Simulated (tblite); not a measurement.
C2H10OS2Si2.
Bonds: C1–S2, S2–C3, C3–S4, S4–Si5, Si5–O6, O6–Si7. Hydrogens: H8, H9, H10 on C1; H11, H12 on C3; H13, H14 on Si5; H15, H16, H17 on Si7.

Structure optimised with GFN2-xTB, isolated species.

(1) What internal coordinates does the optimisation give?

Answers

(1) 
| bond | length (bohr) | order |
| --- | --- | --- |
| C1–S2 | 3.426 | single |
| S2–C3 | 3.421 | single |
| C3–S4 | 3.442 | single |
| S4–Si5 | 4.051 | single |
| Si5–O6 | 3.031 | single |
| O6–Si7 | 3.069 | single |
| C1–H8, C1–H9, C1–H10 | 2.052 | single |
| C3–H11, C3–H12 | 2.055 | single |
| Si5–H13, Si5–H14 | 2.749 | single |
| Si7–H15, Si7–H16, Si7–H17 | 2.758 | single |

Bonds in one row agree within 0.02 bohr and their mean is given. Orders are formal, as drawn. A selection of angles:
| angle | degrees |
| --- | --- |
| S2–C1–H8 | 109.5 |
| S2–C1–H10 | 107.2 |
| H8–C1–H9 | 110.7 |
| H8–C1–H10 | 110.4 |
| C1–S2–C3 | 98.8 |
| S2–C3–S4 | 114.7 |
| S2–C3–H11 | 109.2 |
| S2–C3–H12 | 106.2 |
| S4–C3–H11 | 107.0 |
| S4–C3–H12 | 109.4 |
| H11–C3–H12 | 110.4 |
| C3–S4–Si5 | 97.9 |
| S4–Si5–O6 | 104.5 |
| S4–Si5–H13 | 109.9 |
| S4–Si5–H14 | 108.2 |
| O6–Si5–H13 | 108.3 |
| O6–Si5–H14 | 110.1 |
| H13–Si5–H14 | 115.3 |
| Si5–O6–Si7 | 158.5 |
| O6–Si7–H15 | 106.5 |
| O6–Si7–H17 | 104.2 |
| H15–Si7–H16 | 111.5 |
| H15–Si7–H17 | 113.6 |

Torsions: C1–S2–C3–S4 -64° (synclinal); S2–C3–S4–Si5 -51° (synclinal); C3–S4–Si5–O6 -163° (antiperiplanar); S4–Si5–O6–Si7 175° (antiperiplanar). The mirror-image conformer, all signs reversed, is as good.

Si5 (oxygen-bound silicon) is distorted tetrahedral (angles from 104.5° to 115.3°). O6 (siloxane oxygen) is bent (angle 158.5°). Of the pairs four or more bonds apart, S4···H9 is among the closest relative to their van der Waals radii: 2.81 Å, 94 % of the sum of Bondi's values. Si7 (oxygen-bound silicon) is distorted tetrahedral (angles from 104.2° to 113.6°).

Point group: C1 (no symmetry element, even within 0.4 Å). GFN2-xTB frequencies show an imaginary mode (32i cm⁻¹), so the point is no minimum at that level. 3 starts were optimised and ended at 0.00, 0.19 and 0.66 kcal/mol (GFN2-xTB); the lowest of these is shown.

The run took 4.7 s on one thread of an Arm Neoverse N1, on a shared host. This is the geometry optimisation.

The numbers are calculated, not measured.
